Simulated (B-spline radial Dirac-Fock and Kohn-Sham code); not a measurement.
# X-ray scattering factor of Np⁶⁷⁺

System: the Np⁶⁷⁺ ion, configuration 1s2 2s2 2p6 3s2 3p6 3d8.

Input of the calculation (task.json; shells as n, l, electrons):

```json
{"items": [{
  "Z": 93,
  "q": 67,
  "cfg": [[1, 0, 2], [2, 0, 2], [2, 1, 6], [3, 0, 2], [3, 1, 6], [3, 2, 8]],
  "A": 237,
  "rrms": 5.7436,
  "do": ["scatter"],
  "s": [0.0, 0.05, 0.1, 0.15, 0.2, 0.25, 0.3, 0.35, 0.4, 0.45, 0.5, 0.6, 0.7, 0.8, 0.9, 1.0, 1.1, 1.2, 1.4, 1.6, 1.8, 2.0, 2.5, 3.0, 3.5, 4.0, 5.0, 6.0],
  "pz": [0, 0.1, 0.2, 0.3, 0.4, 0.5, 0.6, 0.8, 1.0, 1.2, 1.4, 1.6, 1.8, 2.0, 2.5, 3.0, 4.0, 5.0, 7.0, 10.0, 15.0, 20.0, 30.0, 40.0, 60.0, 100.0],
  "hv_scatter": [2000, 5000, 10000, 17479.3, 30000, 50000, 100000, 500000]
}]}
```

Run with: `python xray_run.py task.json out`

Model: configuration-average Dirac-Fock orbitals. Program: a radial B-spline solver. f₀ is the Fourier transform of the spherical electron density, S the Waller-Hartree incoherent function, and s = sin θ/λ.

```csv
s (Å⁻¹),f₀,S
0,26.000,0.000
0.05,25.993,0.006
0.1,25.972,0.024
0.15,25.938,0.054
0.2,25.890,0.096
0.25,25.829,0.149
0.3,25.754,0.215
0.35,25.666,0.291
0.4,25.565,0.379
0.45,25.451,0.478
0.5,25.324,0.587
0.6,25.034,0.837
0.7,24.698,1.126
0.8,24.317,1.450
0.9,23.896,1.807
1,23.437,2.193
1.1,22.944,2.605
1.2,22.421,3.038
1.4,21.299,3.955
1.6,20.104,4.917
1.8,18.865,5.898
2,17.613,6.877
2.5,14.589,9.213
3,11.942,11.282
3.5,9.819,13.051
4,8.226,14.549
5,6.286,16.914
6,5.284,18.687
```

f₀ starts at the number of electrons, 26, and has fallen to half at s ≈ 2.80 Å⁻¹. The sum of ⟨r²⟩ over the electrons is 0.3735 bohr².
